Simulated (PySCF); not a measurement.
PySCF job for TiOF, SMILES [O]=[Ti][F] (connectivity only; charge and spin as stated), neutral, multiplicity 2, B3LYP/def2-TZVPD. Geometry optimised at PBE0-D3(BJ)/def2-TZVP. The spin state was assumed, not searched.

```python
import numpy as np
from pyscf import gto, scf, dft, lo
from pyscf.data import radii
from pyscf.prop.polarizability import uks as pol

mol = gto.M(
    atom='''
    Ti    0.34100763    0.10884795    0.00000000
    O    -0.51799533    1.47565383    0.00000000
    F    -0.37313391   -1.57776506    0.00000000
    ''',
    basis='def2-TZVPD',
    charge=0,
    spin=1,
    max_memory=1600,
    verbose=4,
)
mf = dft.UKS(mol, xc='b3lyp').density_fit(auxbasis='def2-universal-jkfit')
mf.grids.level = 3
mf.conv_tol = 1e-10
mf.max_cycle = 100
mf.kernel()
fine, coarse = mf.grids, dft.Grids(mol).set(level=1).build(with_non0tab=True)
for _ in range(3):  # follow internal instabilities
    mf.grids = coarse
    mo, _, stable, _ = mf.stability(return_status=True, nroots=4)
    mf.grids = fine
    if stable:
        break
    mf.kernel(mf.make_rdm1(mo, mf.mo_occ))
mf.analyze()

# [left out here: the lines that compute and print the populations, bond orders and multipoles]
```

Program output:

```
PySCF version 2.14.0

[INPUT] verbose = 4
[INPUT] num. atoms = 3
[INPUT] num. electrons = 39
[INPUT] charge = 0
[INPUT] spin (= nelec alpha-beta = 2S) = 1
[INPUT] symmetry False subgroup None
[INPUT] Mole.unit = angstrom
[INPUT] Symbol           X                Y                Z      unit          X                Y                Z       unit  Magmom
[INPUT]  1 Ti     0.341007630000   0.108847950000   0.000000000000 AA    0.644411027087   0.205692814720   0.000000000000 Bohr   0.0
[INPUT]  2 O     -0.517995330000   1.475653830000   0.000000000000 AA   -0.978869307504   2.788581593365   0.000000000000 Bohr   0.0
[INPUT]  3 F     -0.373133910000  -1.577765060000   0.000000000000 AA   -0.705120897688  -2.981543852308   0.000000000000 Bohr   0.0

nuclear repulsion = 127.363066305058
number of shells = 44
number of NR pGTOs = 205
number of NR cGTOs = 128
basis = def2-TZVPD
ecp = {}


[settings echo left out]
init E= -1024.47031551775
  alpha nocc = 20  HOMO = -0.168438150392636  LUMO = -0.141886996303423
  beta  nocc = 19  HOMO = -0.484017035736343  LUMO = -0.168438150392636

WARN: HOMO -0.168438150392636 >= LUMO -0.168438150392636

cycle= 1 E= -1024.1708911467  delta_E= 0.299  |g|= 1.14  |ddm|= 1.34
  alpha nocc = 20  HOMO = -0.254154601072944  LUMO = -0.236836766759793
  beta  nocc = 19  HOMO = -0.273734381929395  LUMO = -0.250520189099366
  HOMO = -0.254154601073  LUMO = -0.250520189099  gap/eV = 0.09890
cycle= 2 E= -1005.60623669437  delta_E= 18.6  |g|= 6.99  |ddm|= 2.62
  alpha nocc = 20  HOMO = -0.169271765209249  LUMO = -0.125456968563242
  beta  nocc = 19  HOMO = -0.186371790834439  LUMO = -0.126893534302167
  HOMO = -0.169271765209  LUMO = -0.126893534302  gap/eV = 1.15317
cycle= 3 E= -1022.78219925586  delta_E= -17.2  |g|= 2.33  |ddm|= 2.01
  alpha nocc = 20  HOMO = -0.215338336531708  LUMO = -0.130742629151358
  beta  nocc = 19  HOMO = -0.274877558322246  LUMO = -0.131190447757181
  HOMO = -0.215338336532  LUMO = -0.131190447757  gap/eV = 2.28978
[...]
spin_pop of  0 Ti 2s       -0.00000
spin_pop of  0 Ti 3s       -0.00010
spin_pop of  0 Ti 4s        0.12381
spin_pop of  0 Ti 5s        0.00105
spin_pop of  0 Ti 6s        0.00011
spin_pop of  0 Ti 2px      -0.00000
spin_pop of  0 Ti 2py      -0.00000
spin_pop of  0 Ti 2pz      -0.00000
spin_pop of  0 Ti 3px       0.00006
spin_pop of  0 Ti 3py      -0.00001
spin_pop of  0 Ti 3pz      -0.00003
spin_pop of  0 Ti 4px       0.00005
spin_pop of  0 Ti 4py       0.00099
spin_pop of  0 Ti 4pz       0.00122
spin_pop of  0 Ti 5px       0.00005
spin_pop of  0 Ti 5py       0.00001
spin_pop of  0 Ti 5pz       0.00003
spin_pop of  0 Ti 6px       0.00003
spin_pop of  0 Ti 6py       0.00000
spin_pop of  0 Ti 6pz       0.00003
spin_pop of  0 Ti 3dxy      0.06192
spin_pop of  0 Ti 3dyz      0.02376
spin_pop of  0 Ti 3dz^2     0.77974
spin_pop of  0 Ti 3dxz      0.00921
spin_pop of  0 Ti 3dx2-y2    0.06504
spin_pop of  0 Ti 4dxy      0.00020
spin_pop of  0 Ti 4dyz      0.00003
spin_pop of  0 Ti 4dz^2     0.00134
spin_pop of  0 Ti 4dxz     -0.00000
spin_pop of  0 Ti 4dx2-y2    0.00001
spin_pop of  0 Ti 5dxy      0.00000
spin_pop of  0 Ti 5dyz      0.00002
spin_pop of  0 Ti 5dz^2     0.00031
spin_pop of  0 Ti 5dxz      0.00001
spin_pop of  0 Ti 5dx2-y2   -0.00000
spin_pop of  0 Ti 6dxy      0.00004
spin_pop of  0 Ti 6dyz      0.00001
spin_pop of  0 Ti 6dz^2     0.00006
spin_pop of  0 Ti 6dxz      0.00000
spin_pop of  0 Ti 6dx2-y2    0.00004
spin_pop of  0 Ti 4f-3      0.00005
spin_pop of  0 Ti 4f-2     -0.00000
spin_pop of  0 Ti 4f-1     -0.00001
spin_pop of  0 Ti 4f+0     -0.00002
spin_pop of  0 Ti 4f+1      0.00014
spin_pop of  0 Ti 4f+2      0.00001
spin_pop of  0 Ti 4f+3      0.00003
spin_pop of  1 O 1s        0.00000
spin_pop of  1 O 2s        0.00035
spin_pop of  1 O 3s        0.00056
spin_pop of  1 O 4s        0.00011
spin_pop of  1 O 5s        0.00005
spin_pop of  1 O 6s        0.00001
spin_pop of  1 O 2px      -0.02633
spin_pop of  1 O 2py      -0.01696
spin_pop of  1 O 2pz      -0.03059
spin_pop of  1 O 3px      -0.00000
spin_pop of  1 O 3py       0.00110
spin_pop of  1 O 3pz       0.00020
spin_pop of  1 O 4px       0.00001
spin_pop of  1 O 4py       0.00009
spin_pop of  1 O 4pz       0.00002
spin_pop of  1 O 5px      -0.00000
spin_pop of  1 O 5py      -0.00000
spin_pop of  1 O 5pz      -0.00001
spin_pop of  1 O 3dxy      0.00003
spin_pop of  1 O 3dyz      0.00006
spin_pop of  1 O 3dz^2    -0.00001
spin_pop of  1 O 3dxz      0.00003
spin_pop of  1 O 3dx2-y2    0.00001
spin_pop of  1 O 4dxy      0.00002
spin_pop of  1 O 4dyz      0.00005
spin_pop of  1 O 4dz^2     0.00002
spin_pop of  1 O 4dxz      0.00003
spin_pop of  1 O 4dx2-y2    0.00008
spin_pop of  1 O 5dxy      0.00001
spin_pop of  1 O 5dyz      0.00004
spin_pop of  1 O 5dz^2     0.00003
spin_pop of  1 O 5dxz      0.00003
spin_pop of  1 O 5dx2-y2    0.00010
spin_pop of  1 O 4f-3      0.00000
spin_pop of  1 O 4f-2      0.00000
spin_pop of  1 O 4f-1      0.00000
spin_pop of  1 O 4f+0      0.00000
spin_pop of  1 O 4f+1      0.00000
spin_pop of  1 O 4f+2      0.00000
spin_pop of  1 O 4f+3      0.00000
spin_pop of  2 F 1s        0.00000
spin_pop of  2 F 2s        0.00021
spin_pop of  2 F 3s        0.00022
spin_pop of  2 F 4s        0.00001
spin_pop of  2 F 5s        0.00001
spin_pop of  2 F 6s        0.00001
spin_pop of  2 F 2px      -0.00014
spin_pop of  2 F 2py       0.00433
spin_pop of  2 F 2pz      -0.00444
spin_pop of  2 F 3px       0.00006
spin_pop of  2 F 3py       0.00095
spin_pop of  2 F 3pz       0.00017
spin_pop of  2 F 4px      -0.00000
spin_pop of  2 F 4py       0.00000
spin_pop of  2 F 4pz       0.00002
spin_pop of  2 F 5px       0.00001
spin_pop of  2 F 5py       0.00006
spin_pop of  2 F 5pz      -0.00001
spin_pop of  2 F 3dxy      0.00000
spin_pop of  2 F 3dyz      0.00001
spin_pop of  2 F 3dz^2    -0.00000
spin_pop of  2 F 3dxz      0.00000
spin_pop of  2 F 3dx2-y2   -0.00002
spin_pop of  2 F 4dxy      0.00001
spin_pop of  2 F 4dyz      0.00003
spin_pop of  2 F 4dz^2     0.00000
spin_pop of  2 F 4dxz      0.00001
spin_pop of  2 F 4dx2-y2    0.00000
spin_pop of  2 F 5dxy      0.00000
spin_pop of  2 F 5dyz      0.00004
spin_pop of  2 F 5dz^2     0.00001
spin_pop of  2 F 5dxz      0.00002
spin_pop of  2 F 5dx2-y2    0.00000
spin_pop of  2 F 4f-3     -0.00000
spin_pop of  2 F 4f-2     -0.00000
spin_pop of  2 F 4f-1      0.00000
spin_pop of  2 F 4f+0      0.00000
spin_pop of  2 F 4f+1      0.00000
spin_pop of  2 F 4f+2      0.00000
spin_pop of  2 F 4f+3      0.00000
 ** Mulliken Spin Density (per atom)  **
spin density of  0 Ti =      1.06923
spin density of  1 O =     -0.07083
spin density of  2 F =      0.00160
 ** Mulliken pop alpha/beta on meta-lowdin orthogonal AOs **
 ** Mulliken pop       alpha | beta **
pop of  0 Ti 1s        1.00000 | 1.00000
pop of  0 Ti 2s        0.99992 | 0.99992
pop of  0 Ti 3s        0.99975 | 0.99985
pop of  0 Ti 4s        0.18780 | 0.06399
pop of  0 Ti 5s        0.00189 | 0.00085
pop of  0 Ti 6s        0.00020 | 0.00009
pop of  0 Ti 2px       0.99998 | 0.99998
pop of  0 Ti 2py       0.99998 | 0.99998
pop of  0 Ti 2pz       0.99998 | 0.99999
pop of  0 Ti 3px       0.99947 | 0.99941
pop of  0 Ti 3py       0.99891 | 0.99891
pop of  0 Ti 3pz       0.99979 | 0.99983
pop of  0 Ti 4px       0.00186 | 0.00180
pop of  0 Ti 4py       0.00349 | 0.00250
pop of  0 Ti 4pz       0.00427 | 0.00305
pop of  0 Ti 5px       0.00023 | 0.00018
pop of  0 Ti 5py       0.00056 | 0.00055
pop of  0 Ti 5pz       0.00014 | 0.00011
pop of  0 Ti 6px       0.00009 | 0.00006
pop of  0 Ti 6py       0.00004 | 0.00004
pop of  0 Ti 6pz       0.00011 | 0.00008
pop of  0 Ti 3dxy      0.32395 | 0.26203
pop of  0 Ti 3dyz      0.19724 | 0.17348
pop of  0 Ti 3dz^2     0.86031 | 0.08057
pop of  0 Ti 3dxz      0.07505 | 0.06584
pop of  0 Ti 3dx2-y2    0.27361 | 0.20857
pop of  0 Ti 4dxy      0.00197 | 0.00177
pop of  0 Ti 4dyz      0.00036 | 0.00033
pop of  0 Ti 4dz^2     0.00190 | 0.00056
pop of  0 Ti 4dxz      0.00001 | 0.00001
pop of  0 Ti 4dx2-y2    0.00087 | 0.00086
pop of  0 Ti 5dxy      0.00032 | 0.00032
pop of  0 Ti 5dyz      0.00005 | 0.00003
pop of  0 Ti 5dz^2     0.00041 | 0.00010
pop of  0 Ti 5dxz      0.00006 | 0.00005
pop of  0 Ti 5dx2-y2    0.00022 | 0.00022
pop of  0 Ti 6dxy      0.00014 | 0.00010
pop of  0 Ti 6dyz      0.00005 | 0.00004
pop of  0 Ti 6dz^2     0.00007 | 0.00002
pop of  0 Ti 6dxz      0.00001 | 0.00000
pop of  0 Ti 6dx2-y2    0.00010 | 0.00005
pop of  0 Ti 4f-3      0.00087 | 0.00082
pop of  0 Ti 4f-2      0.00033 | 0.00033
pop of  0 Ti 4f-1      0.00021 | 0.00022
pop of  0 Ti 4f+0      0.00032 | 0.00034
pop of  0 Ti 4f+1      0.00021 | 0.00007
pop of  0 Ti 4f+2      0.00025 | 0.00024
pop of  0 Ti 4f+3      0.00045 | 0.00042
pop of  1 O 1s        0.99997 | 0.99997
pop of  1 O 2s        0.92739 | 0.92703
pop of  1 O 3s        0.00334 | 0.00277
pop of  1 O 4s        0.00024 | 0.00013
pop of  1 O 5s        0.00016 | 0.00011
pop of  1 O 6s        0.00010 | 0.00008
pop of  1 O 2px       0.79456 | 0.82089
pop of  1 O 2py       0.75134 | 0.76830
pop of  1 O 2pz       0.77287 | 0.80346
pop of  1 O 3px       0.00193 | 0.00193
pop of  1 O 3py       0.00229 | 0.00119
pop of  1 O 3pz       0.00215 | 0.00195
pop of  1 O 4px       0.00014 | 0.00013
pop of  1 O 4py       0.00037 | 0.00028
pop of  1 O 4pz       0.00007 | 0.00004
pop of  1 O 5px       0.00009 | 0.00009
pop of  1 O 5py       0.00003 | 0.00003
pop of  1 O 5pz       0.00005 | 0.00005
pop of  1 O 3dxy      0.00092 | 0.00090
pop of  1 O 3dyz      0.00092 | 0.00086
pop of  1 O 3dz^2     0.00030 | 0.00031
pop of  1 O 3dxz      0.00053 | 0.00051
pop of  1 O 3dx2-y2    0.00135 | 0.00133
pop of  1 O 4dxy      0.00015 | 0.00013
pop of  1 O 4dyz      0.00021 | 0.00016
pop of  1 O 4dz^2     0.00007 | 0.00005
pop of  1 O 4dxz      0.00021 | 0.00018
pop of  1 O 4dx2-y2    0.00043 | 0.00035
pop of  1 O 5dxy      0.00011 | 0.00010
pop of  1 O 5dyz      0.00009 | 0.00005
pop of  1 O 5dz^2     0.00004 | 0.00001
pop of  1 O 5dxz      0.00011 | 0.00008
pop of  1 O 5dx2-y2    0.00024 | 0.00014
pop of  1 O 4f-3      0.00002 | 0.00002
pop of  1 O 4f-2      0.00001 | 0.00001
pop of  1 O 4f-1      0.00001 | 0.00001
pop of  1 O 4f+0      0.00001 | 0.00001
pop of  1 O 4f+1      0.00001 | 0.00001
pop of  1 O 4f+2      0.00000 | 0.00000
pop of  1 O 4f+3      0.00003 | 0.00002
pop of  2 F 1s        0.99998 | 0.99998
pop of  2 F 2s        0.96232 | 0.96211
pop of  2 F 3s        0.00156 | 0.00134
pop of  2 F 4s        0.00017 | 0.00017
pop of  2 F 5s        0.00005 | 0.00004
pop of  2 F 6s        0.00003 | 0.00002
pop of  2 F 2px       0.95717 | 0.95731
pop of  2 F 2py       0.92622 | 0.92189
pop of  2 F 2pz       0.94052 | 0.94496
pop of  2 F 3px       0.00227 | 0.00220
pop of  2 F 3py       0.00222 | 0.00127
pop of  2 F 3pz       0.00265 | 0.00248
pop of  2 F 4px       0.00007 | 0.00007
pop of  2 F 4py       0.00014 | 0.00014
pop of  2 F 4pz       0.00011 | 0.00009
pop of  2 F 5px       0.00030 | 0.00029
pop of  2 F 5py       0.00026 | 0.00019
pop of  2 F 5pz       0.00018 | 0.00019
pop of  2 F 3dxy      0.00052 | 0.00052
pop of  2 F 3dyz      0.00050 | 0.00048
pop of  2 F 3dz^2     0.00016 | 0.00017
pop of  2 F 3dxz      0.00014 | 0.00014
pop of  2 F 3dx2-y2    0.00055 | 0.00057
pop of  2 F 4dxy      0.00018 | 0.00017
pop of  2 F 4dyz      0.00026 | 0.00023
pop of  2 F 4dz^2     0.00005 | 0.00005
pop of  2 F 4dxz      0.00012 | 0.00011
pop of  2 F 4dx2-y2    0.00022 | 0.00021
pop of  2 F 5dxy      0.00007 | 0.00007
pop of  2 F 5dyz      0.00016 | 0.00012
pop of  2 F 5dz^2     0.00004 | 0.00003
pop of  2 F 5dxz      0.00010 | 0.00008
pop of  2 F 5dx2-y2    0.00008 | 0.00008
pop of  2 F 4f-3      0.00000 | 0.00000
pop of  2 F 4f-2      0.00000 | 0.00000
pop of  2 F 4f-1      0.00000 | 0.00000
pop of  2 F 4f+0      0.00000 | 0.00000
pop of  2 F 4f+1      0.00000 | 0.00000
pop of  2 F 4f+2      0.00000 | 0.00000
pop of  2 F 4f+3      0.00001 | 0.00001
In total            20.00000 | 19.00000
 [note: PySCF takes these on meta-Lowdin orbitals]
 ** Mulliken atomic charges   ( Nelec_alpha | Nelec_beta ) **
charge of  0Ti =      1.19367  (    10.93778      9.86855 )
charge of  1O =     -0.59652  (     4.26285      4.33368 )
charge of  2F =     -0.59715  (     4.79937      4.79777 )
Dipole moment(X, Y, Z, Debye):  5.38199, -0.14235,  0.00000
Mulliken charges [ 1.4334 -0.748  -0.6854] spin [ 1.08   -0.0775 -0.0025]
lowdin charges [ 1.0301 -0.5024 -0.5276] spin [ 1.0044 -0.0316  0.0272]
meta_lowdin charges [ 1.1937 -0.5965 -0.5971] spin [ 1.0692 -0.0708  0.0016]
bond order Ti1-O2: Mayer 1.943, Wiberg (Lowdin) 3.125
bond order Ti1-F3: Mayer 0.526, Wiberg (Lowdin) 1.482
bond order O2-F3: Mayer 0.085, Wiberg (Lowdin) 0.165
dipole / D [ 5.382  -0.1423  0.    ] traceless quadrupole (Buckingham) / D A [[  8.7625   2.2717  -0.    ]
 [  2.2717 -13.4892   0.    ]
 [ -0.       0.       4.7266]]
ESP charges [ 1.3248 -0.743  -0.5818]
Isotropic polarizability 57.3615629989
Polarizability anisotropy 71.4160869166
```

The calculation finished and met its thresholds.
